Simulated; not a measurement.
Species: the californium ion Cf4+. Configuration: [Rn] 5f7 7s1 (not the ground configuration).

All-electron calculation, scalar-relativistic Kohn-Sham, PBE, spin-unpolarised, spherical densities, point nucleus. Program: a radial shooting solver on a logarithmic mesh with Libxc functionals.

Energy parts (eV):
total: -896396.20
kinetic: 1088905.77
electron-nucleus: -2296127.00
Hartree: 325194.40
exchange-correlation: -14369.38

Orbitals (lengths in bohr, moments of r in powers of bohr):
orbital  occ.  eigenvalue (eV)      <r^2>       <r^4>      <r>   <1/r>
1s          2        -135892.0  0.0002169   1.378e-07  0.01236   139.0
2s          2        -26087.72   0.003215  0.00001828  0.05189   32.76
2p          6        -21122.54   0.002992  0.00001795  0.04936   26.21
3s          2        -6759.803    0.02063   0.0006435   0.1341   11.98
3p          6        -5403.366    0.02279   0.0008124   0.1401   10.16
3d         10        -4349.472    0.01909   0.0006332   0.1278   9.354
4s          2        -1825.906    0.09393     0.01259   0.2886   5.244
4p          6        -1384.535     0.1119     0.01816   0.3140   4.521
4d         10        -983.2613     0.1211     0.02239   0.3246   4.080
4f         14        -572.4133     0.1158     0.02331   0.3155   3.742
5s          2        -459.2057     0.3863      0.2079   0.5880   2.416
5p          6        -318.4857     0.4961      0.3490   0.6651   2.060
5d         10        -181.9090     0.6660      0.6608   0.7665   1.735
6s          2        -106.2852      1.749       4.304    1.253   1.062
6p          6         -70.4272      2.578       9.538    1.519  0.8534
5f          7         -56.0059      1.299       3.049    1.048   1.245
6d          0         -38.0803      4.809       34.65    2.067  0.6132
7s          1         -35.5702      8.176       91.95    2.718  0.4703
7p          0         -26.6499      12.16       202.1    3.314  0.3833
6f          0         -17.3812      15.06       332.5    3.667  0.3386

The highest occupied level is 7s at -35.570 eV. The configuration is held as typed, so some empty levels lie below it. Summed over all electrons, <r^2> = 50.72 bohr^2, which gives a Langevin (diamagnetic) susceptibility term of -40.2 x 10^-6 cm^3/mol.

Run on one thread of a shared host, so times are rough (Arm Neoverse V2): 0.2 s of CPU time, 0.2 s wall, 15 iterations on 2554 mesh points.
